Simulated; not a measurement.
Values are calculated unless marked as measured or tabulated.
Neutral oganesson, configuration [Rn] 5f14 6d9 7s2 7p6 6f1 (a chosen configuration; the ground configuration is not known).

Code: a radial shooting solver on a logarithmic mesh with Libxc functionals. Model: Dirac Kohn-Sham, PBE, spin-unpolarised, spherical densities, finite nucleus; open shells are shared between the two j in proportion to 2j + 1; Fermi nuclear charge, rms radius 6.14 fm (estimated from 0.836 A^(1/3) + 0.57 fm).

Energy parts (Ry):
| part | energy |
|---|---|
| total | -109681.7862 |
| kinetic | 167634.5972 |
| electron-nucleus | -313838.6771 |
| Hartree | 38092.2815 |
| exchange-correlation | -1569.9878 |

Orbitals (lengths in bohr, moments of r in powers of bohr; <r^-3> diverges for s and p1/2):
[
 {"orbital": "1s1/2", "occ.": "2", "eigenvalue (Ry)": "-16284.74", "<r^2>": "0.0001158", "<r>": "0.008827", "<r^-3>": "-", "small-component weight": "2.36e-01"},
 {"orbital": "2s1/2", "occ.": "2", "eigenvalue (Ry)": "-3401.830", "<r^2>": "0.001625", "<r>": "0.03613", "<r^-3>": "-", "small-component weight": "5.92e-02"},
 {"orbital": "2p1/2", "occ.": "2", "eigenvalue (Ry)": "-3336.954", "<r^2>": "0.001007", "<r>": "0.02738", "<r^-3>": "-", "small-component weight": "6.05e-02"},
 {"orbital": "2p3/2", "occ.": "4", "eigenvalue (Ry)": "-2251.043", "<r^2>": "0.002154", "<r>": "0.04195", "<r^-3>": "91140", "small-component weight": "4.34e-02"},
 {"orbital": "3s1/2", "occ.": "2", "eigenvalue (Ry)": "-924.4460", "<r^2>": "0.01091", "<r>": "0.09677", "<r^-3>": "-", "small-component weight": "2.09e-02"},
 {"orbital": "3p1/2", "occ.": "2", "eigenvalue (Ry)": "-888.2129", "<r^2>": "0.009370", "<r>": "0.08867", "<r^-3>": "-", "small-component weight": "2.11e-02"},
 {"orbital": "3p3/2", "occ.": "4", "eigenvalue (Ry)": "-623.1655", "<r^2>": "0.01536", "<r>": "0.1147", "<r^-3>": "25460", "small-component weight": "1.60e-02"},
 {"orbital": "3d3/2", "occ.": "4", "eigenvalue (Ry)": "-561.9714", "<r^2>": "0.01116", "<r>": "0.09740", "<r^-3>": "4629", "small-component weight": "1.60e-02"},
 {"orbital": "3d5/2", "occ.": "6", "eigenvalue (Ry)": "-520.1005", "<r^2>": "0.01265", "<r>": "0.1042", "<r^-3>": "2923", "small-component weight": "1.50e-02"},
 {"orbital": "4s1/2", "occ.": "2", "eigenvalue (Ry)": "-272.7189", "<r^2>": "0.04907", "<r>": "0.2079", "<r^-3>": "-", "small-component weight": "8.25e-03"},
 {"orbital": "4p1/2", "occ.": "2", "eigenvalue (Ry)": "-253.9154", "<r^2>": "0.04700", "<r>": "0.2025", "<r^-3>": "-", "small-component weight": "8.24e-03"},
 {"orbital": "4p3/2", "occ.": "4", "eigenvalue (Ry)": "-177.0417", "<r^2>": "0.07065", "<r>": "0.2492", "<r^-3>": "7658", "small-component weight": "6.28e-03"},
 {"orbital": "4d3/2", "occ.": "4", "eigenvalue (Ry)": "-146.8898", "<r^2>": "0.06639", "<r>": "0.2400", "<r^-3>": "1377", "small-component weight": "6.04e-03"},
 {"orbital": "4d5/2", "occ.": "6", "eigenvalue (Ry)": "-135.2894", "<r^2>": "0.07288", "<r>": "0.2518", "<r^-3>": "834.5", "small-component weight": "5.67e-03"},
 {"orbital": "4f5/2", "occ.": "6", "eigenvalue (Ry)": "-95.90549", "<r^2>": "0.06123", "<r>": "0.2306", "<r^-3>": "230.9", "small-component weight": "5.30e-03"},
 {"orbital": "4f7/2", "occ.": "8", "eigenvalue (Ry)": "-92.43393", "<r^2>": "0.06403", "<r>": "0.2361", "<r^-3>": "206.6", "small-component weight": "5.15e-03"},
 {"orbital": "5s1/2", "occ.": "2", "eigenvalue (Ry)": "-75.95629", "<r^2>": "0.1863", "<r>": "0.4077", "<r^-3>": "-", "small-component weight": "3.23e-03"},
 {"orbital": "5p1/2", "occ.": "2", "eigenvalue (Ry)": "-67.14532", "<r^2>": "0.1904", "<r>": "0.4112", "<r^-3>": "-", "small-component weight": "3.14e-03"},
 {"orbital": "5p3/2", "occ.": "4", "eigenvalue (Ry)": "-44.26810", "<r^2>": "0.2804", "<r>": "0.4998", "<r^-3>": "2277", "small-component weight": "2.33e-03"},
 {"orbital": "5d3/2", "occ.": "4", "eigenvalue (Ry)": "-31.20173", "<r^2>": "0.3085", "<r>": "0.5220", "<r^-3>": "377.2", "small-component weight": "2.08e-03"},
 {"orbital": "5d5/2", "occ.": "6", "eigenvalue (Ry)": "-28.10566", "<r^2>": "0.3381", "<r>": "0.5466", "<r^-3>": "223.8", "small-component weight": "1.93e-03"},
 {"orbital": "5f5/2", "occ.": "6", "eigenvalue (Ry)": "-12.41803", "<r^2>": "0.4228", "<r>": "0.6056", "<r^-3>": "49.40", "small-component weight": "1.51e-03"},
 {"orbital": "5f7/2", "occ.": "8", "eigenvalue (Ry)": "-11.69748", "<r^2>": "0.4424", "<r>": "0.6196", "<r^-3>": "43.54", "small-component weight": "1.45e-03"},
 {"orbital": "6s1/2", "occ.": "2", "eigenvalue (Ry)": "-16.88965", "<r^2>": "0.7212", "<r>": "0.8051", "<r^-3>": "-", "small-component weight": "1.06e-03"},
 {"orbital": "6p1/2", "occ.": "2", "eigenvalue (Ry)": "-13.41614", "<r^2>": "0.7943", "<r>": "0.8436", "<r^-3>": "-", "small-component weight": "9.69e-04"},
 {"orbital": "6p3/2", "occ.": "4", "eigenvalue (Ry)": "-7.90958", "<r^2>": "1.230", "<r>": "1.050", "<r^-3>": "521.2", "small-component weight": "6.48e-04"},
 {"orbital": "6d3/2", "occ.": "3.6", "eigenvalue (Ry)": "-3.64419", "<r^2>": "1.750", "<r>": "1.245", "<r^-3>": "66.20", "small-component weight": "4.59e-04"},
 {"orbital": "6d5/2", "occ.": "5.4", "eigenvalue (Ry)": "-3.11514", "<r^2>": "1.972", "<r>": "1.321", "<r^-3>": "37.69", "small-component weight": "4.10e-04"},
 {"orbital": "6f5/2", "occ.": "0.428571", "eigenvalue (Ry)": "-0.03129", "<r^2>": "307.6", "<r>": "16.72", "<r^-3>": "0.005960", "small-component weight": "1.24e-06"},
 {"orbital": "6f7/2", "occ.": "0.571429", "eigenvalue (Ry)": "-0.03122", "<r^2>": "309.0", "<r>": "16.77", "<r^-3>": "0.004197", "small-component weight": "1.16e-06"},
 {"orbital": "7s1/2", "occ.": "2", "eigenvalue (Ry)": "-2.62619", "<r^2>": "3.466", "<r>": "1.763", "<r^-3>": "-", "small-component weight": "2.41e-04"},
 {"orbital": "7p1/2", "occ.": "2", "eigenvalue (Ry)": "-1.66803", "<r^2>": "4.482", "<r>": "1.999", "<r^-3>": "-", "small-component weight": "1.85e-04"},
 {"orbital": "7p3/2", "occ.": "4", "eigenvalue (Ry)": "-0.87237", "<r^2>": "8.076", "<r>": "2.678", "<r^-3>": "66.64", "small-component weight": "9.93e-05"}
]

The highest occupied level is 6f7/2 at -0.425 eV. The electron density at the nucleus is 6.103e+07 e/bohr^3. The density falls to 0.001 e/bohr^3 at r = 4.52 bohr.

The run behind this needed 0.35 s of wall time on one thread (processor not recorded).
